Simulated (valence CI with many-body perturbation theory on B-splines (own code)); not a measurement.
The numbers below are computed, except where a source is named.
Hs CII: magnetic and hyperfine properties of the levels

Level of theory: configuration interaction combined with many-body perturbation theory (CI+MBPT): five valence electrons over a frozen Dirac-Fock core [He], a basis of 11 s, 11 p, 10 d, 8 f, 5 g, 2 h functions for each j, with the one-electron correlation potential Σ1, the two-electron term Σ2, the three-electron term Σ3, Breit, model QED; selected CI, second order for the rest, scaled by the run's own slope (own B-spline code, finite nucleus).

No measured spectrum was set against this ion. As an estimate, large intervals hold to a few tenths of a per cent, small ones and those within an open d or f shell to about a per cent. Among the levels kept, up to 5000 cm⁻¹ of a level comes from second order outside the variational space, and about a tenth of that is noise between levels of different J, which matters for small intervals.

A/g_I is the dipole constant over the nuclear g factor μ/I (μ in nuclear magnetons, uniformly magnetised nucleus), B/Q the quadrupole constant per barn. Both hold the static response of the core; the bare values leave it out. Large factors of s and p1/2 electrons are usually good to 5 to 10 %; those of open d and f shells near neutrality can be off by tens of per cent, and small factors of p3/2, d and f electrons come from cancelling terms and can be off by a factor of two or in sign, in half-filled shells by more. B is blank for J = 1/2, where it vanishes, and for nearly pure S terms. Energies count from the lowest level.

Levels are named by their leading jj configuration (3d3/2^4 stands for four electrons in 3d with j = 3/2), which in mixed levels can hold well under half, so a name can repeat and another be missing. Letters in brackets count levels of one name in rising energy.

| Level | E (eV) | g | A/g_I (MHz) | A/g_I bare | B/Q (MHz/b) | B/Q bare |
| --- | --- | --- | --- | --- | --- | --- |
| (2s^2 2p1/2^2 2p3/2) J=3/2 | 0 | 1.258 | 2930000 | 2980000 | 6320000 | 6330000 |
| (2s^2 2p1/2 2p3/2^2) J=3/2 | 9079 | 1.397 | -1.20e+07 | -1.19e+07 | 140000 | 140000 |
| (2s^2 2p1/2 2p3/2^2) J=5/2 | 9093 | 1.111 | 1.79e+07 | 1.80e+07 | -6340 | -6360 |
| (2s^2 2p1/2 2p3/2^2) J=1/2 | 9200 | 0.538 | 7.79e+07 | 7.78e+07 |  |  |
| (2s 2p1/2^2 2p3/2^2) J=5/2 | 9703 | 1.383 | 4.16e+07 | 4.13e+07 | 332000 | 333000 |
| (2s 2p1/2^2 2p3/2^2) J=1/2 | 9894 | 1.889 | 1.96e+08 | 1.95e+08 |  |  |
| (2s 2p1/2^2 2p3/2^2) J=3/2 | 9897 | 1.129 | -3.58e+07 | -3.54e+07 | -282000 | -282000 |
| (2s^2 2p1/2^2 3s) J=1/2 | 17935 | 1.954 | 5.66e+07 | 5.62e+07 |  |  |
| (2s^2 2p1/2^2 3p1/2) J=1/2 | 18125 | 0.613 | 2.39e+07 | 2.39e+07 |  |  |
| (2s^2 2p3/2^3) J=3/2 | 18336 | 1.251 | 2980000 | 3030000 | -6500000 | -6510000 |
| (2s 2p1/2 2p3/2^3) J=3/2 [a] | 18857 | 1.559 | 4.06e+07 | 4.02e+07 | -4940000 | -4940000 |
| (2s 2p1/2 2p3/2^3) J=5/2 | 18895 | 1.233 | 5.69e+07 | 5.65e+07 | -6740000 | -6750000 |
| (2s 2p1/2 2p3/2^3) J=3/2 [b] | 19035 | 0.937 | 1110000 | 1380000 | -2480000 | -2480000 |
| (2s 2p1/2 2p3/2^3) J=1/2 | 19038 | 1.293 | -8.71e+07 | -8.62e+07 |  |  |
| (2p1/2^2 2p3/2^3) J=3/2 | 19728 | 1.254 | 2800000 | 2940000 | -6380000 | -6390000 |
| (2s^2 2p1/2^2 3p3/2) J=3/2 | 20816 | 1.300 | 928000 | 952000 | 2100000 | 2100000 |
| (2s^2 2p1/2^2 3d3/2) J=3/2 | 20954 | 0.764 | 522000 | 523000 | 390000 | 392000 |
| (2s^2 2p1/2^2 3d5/2) J=5/2 | 21518 | 1.169 | 169000 | 169000 | 362000 | 364000 |
| (2s^2 2p1/2^2 4s) J=1/2 | 27012 | 1.969 | 2.21e+07 | 2.20e+07 |  |  |
| (2s^2 2p1/2 2p3/2 3s) J=3/2 [a] | 27065 | 1.615 | 5110000 | 5060000 | 4200000 | 4210000 |
| (2s^2 2p1/2 2p3/2 3s) J=5/2 | 27076 | 1.251 | 2.88e+07 | 2.87e+07 | 6320000 | 6330000 |
| (2s^2 2p1/2 2p3/2 3s) J=1/2 | 27083 | 1.265 | -3.95e+07 | -3.92e+07 |  |  |
| (2s^2 2p1/2^2 4p1/2) J=1/2 | 27086 | 0.637 | 9800000 | 9790000 |  |  |
| (2s^2 2p1/2 2p3/2 3s) J=3/2 [b] | 27091 | 0.891 | 1.81e+07 | 1.81e+07 | 3510000 | 3510000 |
| (2s^2 2p1/2 2p3/2 3p1/2) J=1/2 | 27246 | 1.702 | -2.91e+07 | -2.90e+07 |  |  |
| (2s^2 2p1/2 2p3/2 3p1/2) J=3/2 [a] | 27249 | 1.075 | 1.42e+07 | 1.42e+07 | 1240000 | 1240000 |
| (2s^2 2p1/2 2p3/2 3p1/2) J=5/2 | 27254 | 0.985 | 2.22e+07 | 2.22e+07 | 6280000 | 6290000 |
| (2s^2 2p1/2 2p3/2 3p1/2) J=3/2 [b] | 27361 | 1.253 | 4710000 | 4760000 | 6390000 | 6390000 |
| (2s 2p1/2^2 2p3/2 3s) J=5/2 | 27625 | 1.524 | 5.25e+07 | 5.21e+07 | 6370000 | 6380000 |
| (2s 2p1/2^2 2p3/2 3s) J=3/2 [a] | 27681 | 1.354 | 5.86e+07 | 5.81e+07 | 3220000 | 3220000 |
| (2s 2p1/2^2 2p3/2 3s) J=1/2 | 27797 | 0.805 | -7.98e+07 | -7.88e+07 |  |  |
| (2s 2p1/2^2 2p3/2 3s) J=3/2 [b] | 27821 | 1.335 | -2.00e+07 | -1.96e+07 | 4640000 | 4650000 |
| (2s 2p1/2^2 2p3/2 3p1/2) J=5/2 | 27825 | 1.257 | 4.59e+07 | 4.56e+07 | 6320000 | 6330000 |
| (2s 2p1/2^2 2p3/2 3p1/2) J=3/2 [a] | 27832 | 1.580 | 5.78e+07 | 5.73e+07 | 4360000 | 4360000 |
| (2s 2p1/2^2 2p3/2 3p1/2) J=1/2 | 27983 | 1.249 | -6.88e+07 | -6.80e+07 |  |  |
| (2s 2p1/2^2 2p3/2 3p1/2) J=3/2 [b] | 27983 | 0.931 | -2.33e+07 | -2.29e+07 | 3450000 | 3450000 |
| (2s^2 2p1/2^2 4p3/2) J=3/2 | 28196 | 1.315 | 486000 | 496000 | 928000 | 929000 |
| (2s 2p3/2^4) J=1/2 | 28210 | 1.861 | 1.98e+08 | 1.96e+08 |  |  |
| (2s^2 2p1/2^2 4d3/2) J=3/2 | 28249 | 0.780 | 208000 | 208000 | 186000 | 187000 |
| (2s^2 2p1/2^2 4d5/2) J=5/2 | 28490 | 1.182 | 77400 | 77300 | 164000 | 165000 |

Cost: the calculation behind this took 81 s of wall time on one thread of Arm Neoverse V1. The host was shared, so the time is rough.
